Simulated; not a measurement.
A set of 12 reactions (redistribution), with CCSD(T)/CBS values in kJ/mol:

```json
{"reaction": "`C[SiH](F)N[SiH2]O` + `[OH][GeH2][CH2][SiH3]` → `C[SiH](O)N[SiH2]O` + `[F][GeH2][CH2][SiH3]`", "ΔE": "13.6"}
{"reaction": "`[OH][Hf]([SH])([SH])[SH]` + `OC[SiH2][SiH3]` → `[OH][Hf]([OH])([SH])[SH]` + `[SiH3][SiH2]CS`", "ΔE": "-101.1"}
{"reaction": "`CO[SiH](N)Cl` + `O[SiH]([SiH3])[GeH3]` → `CO[Si](N)([SiH3])Cl` + `O[SiH2][GeH3]`", "ΔE": "2.5"}
{"reaction": "`CO[SiH](N)Cl` + `F[CH2][GeH2][Cl]` → `CO[Si](N)(F)Cl` + `[CH3][GeH2][Cl]`", "ΔE": "-281.4"}
{"reaction": "`C=C[SiH2]BN` + `O[SiH2][Se][SiH3]` → `NB[Se][SiH3]` + `C=C[SiH2][SiH2]O`", "ΔE": "4.5"}
{"reaction": "`C[SiH2][SiH2]F` + `COB(Br)Br` → `C[SiH2][SiH2]Br` + `COB(F)Br`", "ΔE": "-38.2"}
{"reaction": "`[OH][SnH2][CH2][SiH3]` + `BN` → `[BH2][SnH2][OH]` + `NC[SiH3]`", "ΔE": "253.7"}
{"reaction": "`F[C@@H]1[O][Ge@H]1[SiH3]` + `C[SiH](O)O[SiH3]` → `[CH3][Ge@H]1[O][C@@H]1F` + `O[SiH]([SiH3])O[SiH3]`", "ΔE": "52.1"}
{"reaction": "`[SiH3]CC[SiH2][SiH2][GaH2]` + `F[SiH2][AlH2]` → `[AlH2][SiH2][SiH2][GaH2]` + `F[SiH2]CC[SiH3]`", "ΔE": "-10.7"}
{"reaction": "`C[CH2][Zn][SH]` + `C=C=C(O)[SiH3]` → `C[CH2][ZnH]` + `C=C=C(O)[SiH2]S`", "ΔE": "48.4"}
{"reaction": "`O[SiH2][SiH]([SiH3])S` + `[Cl][AlH][Cl]` → `[SiH3][AlH][Cl]` + `O[SiH2][SiH](S)Cl`", "ΔE": "66.3"}
{"reaction": "`SP1N[SiH2]1` + `C1[SiH2]C[SiH2]1` → `N1[SiH2]P1` + `S[SiH]1C[SiH2]C1`", "ΔE": "-30.0"}
```

Computed with an electronic-structure code on PBE0-D4/def2-TZVP structures; ΔE is electronic, products minus reactants. CCSD(T)/CBS is the MP2 limit (def2-TZVPP, def2-QZVPP) plus CCSD(T) − MP2 in def2-TZVPP, frozen cores. This one scheme is used for every species. DFT in def2-TZVPP. B3LYP here is the variant with VWN-RPA as its local correlation; programs differ in this. def2 core potentials past Kr. For Br, Ga, Ge, Hf, Se, Sn outer-core shells are correlated without core-valence functions, which leaves a few kJ/mol of doubt a bond. Scalar relativity is left out up to krypton. Each species was taken in one conformer, which may not be the lowest. Close contacts that the SMILES don't draw, and that count in the energies: H···Ga 2.03 Å in `[SiH3]CC[SiH2][SiH2][GaH2]`.

Q: Give the mean, mean absolute and largest difference (level minus CCSD(T)/CBS, kJ/mol) for: PBE-D4, r2SCAN-D4, PBE0-D4, B3LYP-D4, ωB97X-V, ωB97M-V, PBE, PBE0, MP2/def2-TZVPP, SCS-MP2/def2-TZVPP, CCSD/def2-TZVPP, CCSD(T)/def2-TZVPP, MP2/def2-QZVPP, CCSD/CBS(def2). (Best estimate.)

A: the program gave:
```json
{"level": "PBE-D4", "mean": "0.6", "mean absolute": "7.2", "largest": "23.4"}
{"level": "r2SCAN-D4", "mean": "-0.1", "mean absolute": "3.5", "largest": "7.5"}
{"level": "PBE0-D4", "mean": "-0.7", "mean absolute": "5.1", "largest": "12.5"}
{"level": "B3LYP-D4", "mean": "-0.2", "mean absolute": "4.1", "largest": "12.0"}
{"level": "ωB97X-V", "mean": "-1.8", "mean absolute": "3.9", "largest": "12.0"}
{"level": "ωB97M-V", "mean": "-0.7", "mean absolute": "3.1", "largest": "-7.6"}
{"level": "PBE", "mean": "0.0", "mean absolute": "7.9", "largest": "24.9"}
{"level": "PBE0", "mean": "-1.2", "mean absolute": "5.9", "largest": "13.8"}
{"level": "MP2/def2-TZVPP", "mean": "-0.2", "mean absolute": "3.0", "largest": "9.2"}
{"level": "SCS-MP2/def2-TZVPP", "mean": "-0.8", "mean absolute": "1.7", "largest": "-5.6"}
{"level": "CCSD/def2-TZVPP", "mean": "-1.9", "mean absolute": "2.6", "largest": "-5.8"}
{"level": "CCSD(T)/def2-TZVPP", "mean": "-0.8", "mean absolute": "2.2", "largest": "-4.8"}
{"level": "MP2/def2-QZVPP", "mean": "0.3", "mean absolute": "3.0", "largest": "10.2"}
{"level": "CCSD/CBS(def2)", "mean": "-1.2", "mean absolute": "1.6", "largest": "-4.0"}
```

The largest T1 diagnostic in the set is 0.016, for `[OH][Hf]([SH])([SH])[SH]` (customary mark 0.02).

CCSD(T)/CBS is a level of theory with its own doubt, and the functionals carry their triple-zeta basis error, so these figures describe this set and don't rank the functionals.

Wall times of runs on species here (4 to 19 atoms): PBE-D4/def2-TZVPP single point (47 runs), 0.7 to 7.5 s each on 2 to 4 threads, plus one NVIDIA H100 GPU for 5 of the runs; r2SCAN-D4/def2-TZVPP single point (47 runs), 1.1 to 13 s each on 2 to 4 threads, plus one NVIDIA H100 GPU for 5 of the runs; wB97X-V/def2-TZVPP single point (47 runs), 1.8 to 19 s each on 2 to 4 threads, plus one NVIDIA H100 GPU for 5 of the runs; CCSD(T)/def2-QZVPP single point (2 runs), 18 s each on 2 to 4 threads; PBE0-D4/def2-TZVP relaxation (46 runs), 3.3 s to 4.3 min each on 2 to 4 threads, plus one NVIDIA H100 GPU for 6 of the runs; PBE0-D4/def2-TZVP vibrational analysis (24 runs), 9 s to 7.7 min each on 2 to 4 threads, plus one NVIDIA H100 GPU for one of the runs. They ran on various AMD EPYC, Arm Neoverse and Intel Xeon processors (where recorded). Some hosts and some GPUs were shared, and the program was a development build.
